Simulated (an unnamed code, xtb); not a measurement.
One start relaxed at several levels (xtb for GFN2-xTB, else the unnamed code in def2-TZVP; the unnamed code runs unrestricted): Al(Et)2 (intended: SMILES C[CH2][Al][CH2]C), torsions set: C2-Al1-C9-C10 = 90 deg, C9-Al1-C2-C3 = 60 deg.

```xyz
15

Al    -1.0178     0.5904    -0.2616
C      0.6775     1.6215    -0.7127
C      1.5716     0.9910    -1.7917
H      1.2930     1.8365     0.1729
H      0.3392     2.6127    -1.0714
H      0.9934     0.7619    -2.6860
H      2.0062     0.0599    -1.4298
H      2.3865     1.6569    -2.0741
C     -1.1715    -1.3108     0.4590
C     -1.1591    -1.2757     1.9989
H     -0.3558    -1.9636     0.1106
H     -2.0975    -1.8018     0.1208
H     -1.9793    -0.6596     2.3735
H     -0.2261    -0.8435     2.3665
H     -1.2604    -2.2762     2.4252
```
Charge 0, spin multiplicity 2.

Bonds are judged by distance (1.2 times the sum of covalent radii, 1.32 for bridging hydrogen, 1.5 where pieces are held stiffly; atoms across a flat four-ring of two O, N, S or halogen bridges, and doubly bridged s-block atoms, are not joined).

The multiplicity alone is fixed; the levels may sit in different spatial states.

```tsv
level	first stationary point	lowering from it (kcal/mol)	final structure	point group	Al–C bonds (Å)	C–C bonds (Å)	C–H bonds (Å)	lowest mode (cm⁻¹)	rough cost (core-s, shared machine)
GFN2-xTB	minimum	0.0	same bonds	C2	2.035	1.537	1.089 to 1.103	23	-
PBE	minimum	0.0	same bonds	C2	2.004	1.539	1.101 to 1.107	33	900
PBE0	minimum	0.0	same bonds	C2	[?]	[?]	[?]	36	2000
```

Task: Estimate the withheld PBE0 entries.

Result: 
- PBE0, Al–C bonds (Å): 1.987
- PBE0, C–C bonds (Å): 1.530
- PBE0, C–H bonds (Å): 1.094 to 1.100

GFN2-xTB: Another start of this set ends 0.17 kcal/mol lower at this level (same bonds; that end against this one: another conformation, C–Al–C–C torsions 32/176° against 50°; C1).
GFN2-xTB: This xTB method has no spin polarisation; the multiplicity only sets the occupations.
PBE: Another start of this set ends 0.48 kcal/mol lower at this level (same bonds; that end against this one: another conformation, C–Al–C–C torsions 13/180° against 46/49°; C1).
PBE, PBE0: At the end point <S²> = 0.75.
PBE0: Another start of this set ends 0.48 kcal/mol lower at this level (same bonds; that end against this one: another conformation, C–Al–C–C torsions 16/180° against 48°; C1).
